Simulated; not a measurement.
Q: The curium ion Cm6+ is in [Rn] 5f(5/2: 4, 7/2: 0). Method: Dirac Kohn-Sham, BLYP, spin-unpolarised, spherical densities, finite nucleus; Fermi nuclear charge, rms radius of each element as measured or else 0.836 A^(1/3) + 0.57 fm; computed with a radial shooting solver on a logarithmic mesh with Libxc functionals. Sub-shells are occupied by j as written (lower j first in brackets). One electron is removed from 6p1/2, 6s1/2, 5f5/2, 6p3/2 in turn, with full relaxation. Which removal costs least, and what does each cost?

A: 5f5/2 90.072 eV; 6p3/2 95.777 eV; 6p1/2 111.48 eV; 6s1/2 134.40 eV. The 5f5/2 electron leaves first.

Run times: 5 timed runs behind this took 0.23 to 0.24 s of wall time each (median 0.23 s), on one thread (processor not recorded).
